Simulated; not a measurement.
Reactions of `P[SiH]1CN1`.

Computed with an electronic-structure code on PBE0-D4/def2-TZVP structures; ΔE is electronic, products minus reactants. CCSD(T)/CBS adds triple-zeta CCSD(T) − MP2 to the extrapolated MP2 energy (def2 sets, frozen cores). This one scheme is used for every species. For As, Se outer-core shells are correlated without core-valence functions, which leaves a few kJ/mol of doubt a bond. Scalar relativity is left out up to krypton. Each species was taken in one conformer, which may not be the lowest.

(1) Order these by ΔE at CCSD(T)/CBS, lowest first. (An estimate is asked.)
A. `P[SiH]1CN1` + H₂S → `PS` + `C1N[SiH2]1`
B. `P[SiH]1CN1` + H₂Se → `P[SeH]` + `C1N[SiH2]1`
C. `P[SiH]1CN1` + `O[AsH2]` → `PO[AsH2]` + `C1N[SiH2]1`
D. `P[SiH]1CN1` + `N=C(F)F` → `FC(F)=NP` + `C1N[SiH2]1`

Largest T1 diagnostic: 0.014, for `FC(F)=NP`.

Answers

(1) B (+8.8 kJ/mol), A (+21.7 kJ/mol), C (+40.9 kJ/mol), D (+52.2 kJ/mol).

Wall times of runs on species here: PBE0-D4/def2-TZVP vibrational analysis (10 runs), 2.9 s to 3.3 min each. They ran on 2 threads of various AMD EPYC, Arm Neoverse and Intel Xeon processors (where recorded). Some shared hosts; development build.
